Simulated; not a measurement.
`Cl[CH2][Al]1[CH]=[CH]1` → `[Cl][Al]1[CH]=[CH]1` + `[CH2]` (triplet)  (formal loss of a carbene)

Gas-phase electronic energies from the program, PBE0-D4/def2-TZVP geometries. CCSD(T)/CBS adds triple-zeta CCSD(T) − MP2 to the extrapolated MP2 energy (def2 sets, frozen cores). This one scheme is used for every species. Functionals use def2-TZVPP. HSE06 is defined as in plane-wave codes. Triplets are unrestricted, without spin–orbit coupling. One conformer a species, not always the lowest. Close contacts that the SMILES don't draw, and that count in the energies: Al···Cl 2.78 Å in `Cl[CH2][Al]1[CH]=[CH]1`.

CCSD(T)/CBS gives +248.8 kJ/mol.

Task: Another level gave +332.5 kJ/mol. Which?
A. ωB97X-V/def2-TZVPP
B. B2PLYP/def2-TZVPP
C. LDA (SPW92)/def2-TZVPP
D. HSE06-D4/def2-TZVPP

Result: C. LDA (SPW92) 332.5, ωB97X-V 261.3, B2PLYP 239.5, HSE06-D4 251.6 kJ/mol.

Largest T1 diagnostic among the species: 0.012.

The D4 term adds +9.8 kJ/mol with B3LYP and +5.2 kJ/mol with PBE0; it sums over pairs of atoms, weighted by their polarisabilities, and B3LYP, whose exchange is more repulsive, gets the larger term. From PBE to PBE0 (25 % exact exchange), in def2-TZVPP and without D4, ΔE moves by −16.0 kJ/mol.

B3LYP here is the variant with VWN-RPA as its local correlation; programs differ in this.

CCSD(T)/CBS has its own doubt, a few kJ/mol and more with outer-core shells, so smaller differences from it don't rank the levels.

Wall-clock times of runs on species here (3 to 9 atoms): PBE0-D4/def2-TZVPP single point (3 runs), 0.5 to 4.6 s each; wB97X-V/def2-TZVPP single point (3 runs), 0.96 to 12 s each; CCSD(T)/def2-TZVPP single point (3 runs), 1 s to 2.3 min each; PBE0-D4/def2-TZVP vibrational analysis (3 runs), 1.9 s to 3.5 min each. They ran on 2 threads of various AMD EPYC and Arm Neoverse processors. The hosts were shared, so the times are rough. The program was a development build.
